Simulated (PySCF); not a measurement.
Order these species by their calculated properties.

Species are written as SMILES; each is one conformer at its optimised geometry, gas phase, non-relativistic unless stated; the electronic structure was computed with PySCF and density fitting.

The conformers computed, where there is a choice (atom-mapped SMILES and torsion angles):
- `[F:1]/[CH:2]=[C:3](/[F:4])[C@H:5]([SiH3:6])[O:7][SiH3:8]`: C2–C3–C5–Si6 80°, C3–C5–O7–Si8 -67°
- `[F:1][C:2]([F:3])=[C:4]([F:5])[Si@H:6]([F:7])[SiH2:8][PH2:9]`: C2–C4–Si6–F7 -78°, C4–Si6–Si8–P9 -152°, H–P9–Si8–Si6 -80°, H–P9–Si8–Si6 -173°
- `[CH3:1][CH2:2][N:3]([CH3:4])[SiH2:5][SH:6]`: C1–C2–N3–C4 -71°, C2–N3–Si5–S6 39°, H–S6–Si5–N3 57°
- `[F:1][CH2:2][O:3][c:4]1[cH:5][cH:6][cH:7][cH:8][cH:9]1`: F1–C2–O3–C4 -74°, C2–O3–C4–C5 13°
- `[F:1][C:2]([F:3])([F:4])[p:5]1[pH:6][p:7]1[SiH3:8]`: F1–C2–P5–P6 137°
- `[CH2:1]=[C:2]([CH3:3])[c:4]1[cH:5][cH:6][c:7]([F:8])[o:9]1`: C1–C2–C4–C5 180°
- `[CH3:1][S:2](=[O:3])(=[O:4])[N-:5][S:6](=[O:7])(=[O:8])[C:9]([F:10])([F:11])[F:12]`: C1–S2–N5–S6 -77°, S2–N5–S6–O7 44°, N5–S6–C9–F10 -135°

The conformers of `C#CC1=C[C@@H](F)COC1` aren't listed.

(1) Rank by electronic spatial extent ⟨r²⟩ about the centre of nuclear charge, lowest first (B3LYP/def2-SVPD at GFN2-xTB geometries).
A. `FC(F)=C(F)[Si@H](F)[SiH2]P`
B. `FCOc1ccccc1`
C. `F/C=C(/F)[C@H]([SiH3])O[SiH3]`
D. `C(C)N(C)[SiH2]S`

(2) By how much do the two ends of that ranking differ?

(3) Rank by lowest triplet excitation (Tamm–Dancoff), highest first (TDA CAM-B3LYP/def2-SVPD at GFN2-xTB geometries).
A. `C1=NC1`
B. `FC(F)(p1p([pH]1)[SiH3])F`
C. `C#CC1=C[C@@H](F)COC1`
D. `S=C1CCC1(C)C`
E. `Cc1cpc(F)cn1`

(4) Rank by HOMO–LUMO gap, lowest first (CAM-B3LYP/def2-SVPD at GFN2-xTB geometries).
A. `FC(F)(p1[pH]p1[SiH3])F`
B. `n1cc(F)pcc1C`
C. `C1CC(C)(C1=S)C`
D. `C1=NC1`
E. `C#CC1=C[C@H](COC1)F`

(5) Rank by HOMO energy, lowest first (CAM-B3LYP/def2-SVPD at GFN2-xTB geometries).
A. `FC(F)(F)P1PP1[SiH3]`
B. `CC1(C)CCC1=S`
C. `C#CC1=C[C@@H](F)COC1`
D. `C1=NC1`

(6) By how much do the two ends of that ranking differ?

(7) Rank by static isotropic polarisability, highest first (CAM-B3LYP/def2-SVPD at GFN2-xTB geometries).
A. `Cc1cpc(cn1)F`
B. `CC1(C)CCC1=S`
C. `C1=NC1`
D. `C#CC1=C[C@@H](F)COC1`

(8) Give the two extremes of that set as polarisability volumes in Å³.

(9) Rank by smallest rotational constant, highest first (GFN2-xTB).
A. `Cc1cpc(F)cn1`
B. `C=C(C)C1=CC=C(F)O1`
C. `[Si@@H]([SiH2]P)(C(F)=C(F)F)F`
D. `FC(F)(F)S(=O)([N-]S(C)(=O)=O)=O`
E. `C1CN=1`
F. `CC1(C)CCC1=S`
G. `CCN([SiH2]S)C`

(10) By how much do the two ends of that ranking differ?

Results:

(1) D (1111 bohr²), B (1257 bohr²), C (1478 bohr²), A (2696 bohr²).

(2) By 1585 bohr², between `FC(F)=C(F)[Si@H](F)[SiH2]P` and `CCN(C)[SiH2]S`.

(3) B (4.50 eV), A (4.38 eV), C (3.49 eV), E (3.29 eV), D (2.11 eV).

(4) C (6.76 eV), B (7.65 eV), E (8.43 eV), A (8.71 eV), D (9.88 eV).

(5) D (-9.35 eV), A (-8.78 eV), C (-8.54 eV), B (-7.62 eV).

(6) By 1.73 eV, between `CC1(C)CCC1=S` and `C1=NC1`.

(7) B (90.3 au), A (87.6 au), D (85.3 au), C (27.7 au).

(8) `C1=NC1`: 4.11 Å³; `CC1(C)CCC1=S`: 13.37 Å³.

(9) E (15.545 GHz), F (1.530 GHz), G (1.145 GHz), A (0.997 GHz), B (0.860 GHz), D (0.557 GHz), C (0.380 GHz).

(10) By 15.165 GHz, between `C1=NC1` and `FC(F)=C(F)[Si@H](F)[SiH2]P`.

Time and hardware: 11 timed runs behind this (inputs of 6 to 17 atoms) took 2.1 s to 1.8 min of wall time each (median 75 s), on one thread of various Arm Neoverse and Intel Xeon processors (where recorded). Among them: TDDFT CAM-B3LYP/def2-SVPD (5 runs, 6 to 17 atoms), 2.1 s to 1.8 min each; TDDFT B3LYP/def2-SVPD (4 runs, 14 to 17 atoms), 43 to 95 s each. This isn't a like-for-like benchmark. Some hosts were shared, so the times are rough.
